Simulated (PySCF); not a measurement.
Spinor energies of Cf(70+) (californium, charge +70)

Start: [Ar] 3d10. Calculated with PySCF 2.14 in an even-tempered Gaussian basis (17 s from 8.9 bohr⁻², ratio 2.6; 15 p from 12 bohr⁻², ratio 2.6; 10 d from 12 bohr⁻², ratio 2.6; 5 f from 12 bohr⁻², ratio 2.8): generalised Hartree-Fock with the X2C-1e Hamiltonian and a Gaussian nucleus; spin-orbit coupling (SO) screened by Boettger's factors.

```
spinor shell  electrons  ε, screened SO (eV)  weight of nominal j (screened SO)  rms radius, screened SO (bohr)
       1s1/2          2            -140567.8                              1.000                          0.0138
       2s1/2          2             -30888.1                              1.000                          0.0559
       2p1/2          2             -30016.3                              1.000                          0.0465
       2p3/2          4             -24723.6                              1.000                          0.0568
       3s1/2          2             -11255.0                              1.000                           0.141
       3p1/2          2             -10872.0                              1.000                           0.133
       3p3/2          4              -9557.7                              1.000                           0.151
       3d3/2          4              -8996.6                              1.000                           0.130
       3d5/2          6              -8736.0                              1.000                           0.135
```

| quantity | screened SO |
| --- | --- |
| E (hartree) | -28395.09799 |
| M_J | 0 |
| ⟨J²⟩ | 0.000 |
| ⟨L²⟩ | 0.230 |
| ⟨S²⟩ | 0.230 |

Breit and QED terms are absent; they matter most for the inner s and p1/2 levels.

Densities and radii are taken from the X2C orbitals without a picture-change correction, which distorts them close to the nucleus.

Cost: the PySCF run behind this needed 17 s of wall time on one thread of Arm Neoverse V1. The host was shared with other jobs, which can slow a run. Work shared with other runs, such as the integrals, isn't counted.
